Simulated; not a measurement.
CH₇AlOSi from Hartree–Fock to CCSD(T)

```csv
atom,x (Å),y (Å),z (Å)
O1,-1.305,-0.078,0.248
Si2,0.064,-0.934,0.864
C3,1.248,-0.018,-0.170
Al4,-0.251,1.085,-0.976
H5,-2.224,-0.183,0.499
H6,-0.177,-2.374,0.587
H7,0.073,-0.718,2.334
H8,1.774,-0.639,-0.897
H9,1.969,0.571,0.398
H10,-0.443,2.572,-0.436
H11,-0.728,0.716,-2.451
```

The species carries charge 0 and has multiplicity 1. The bonds changed during the relaxation, so this is another structure than the one it started from. Geometry: relaxed with PBE0-D4/def2-TZVP. It is one conformer, not always the lowest. Frozen core, restricted reference, the Gaussian-basis code of the program. CBS rows extrapolate triple and quadruple zeta; past MP2 they add the triple-zeta difference.

| basis | HF (Eh) | MP2 corr. | CCSD corr. | (T) | CCSD(T) total |
| --- | --- | --- | --- | --- | --- |
| def2-SVP | -647.45960 | -0.50123 | -0.55108 | -0.01351 | -648.02419 |
| def2-TZVPP | ? | -0.63029 | -0.67510 | -0.02374 | ? |
| def2-QZVPP | -647.81120 | ? | – | – | – |
| CBS(def2) | ? | ? | -0.75610 | as TZ | ? |

(1) Fill in the withheld values. (An estimate is asked.)

## Answers

(1) Computed: def2-TZVPP HF (Eh): -647.78893; def2-TZVPP CCSD(T) total: -648.48777; def2-QZVPP MP2 corr.: -0.67681; CBS(def2) HF (Eh): -647.81427; CBS(def2) MP2 corr.: -0.71128; CBS(def2) CCSD(T) total: -648.59411.

Wall-clock times of runs on this molecule (11 atoms): PBE0-D4/def2-SVP single point, 1.2 s; PBE0-D4/def2-TZVPP single point, 2.7 s; PBE0-D4/def2-QZVPP single point, 11 s; PBE0-D4/def2-TZVP relaxation, 21 s; PBE0-D4/def2-TZVP vibrational analysis, 2.4 min; CCSD(T)/def2-TZVPP single point, 3.3 min. They ran on 2 threads of Intel Xeon Platinum 8488C. The hosts were shared with other jobs. The program was a development build.
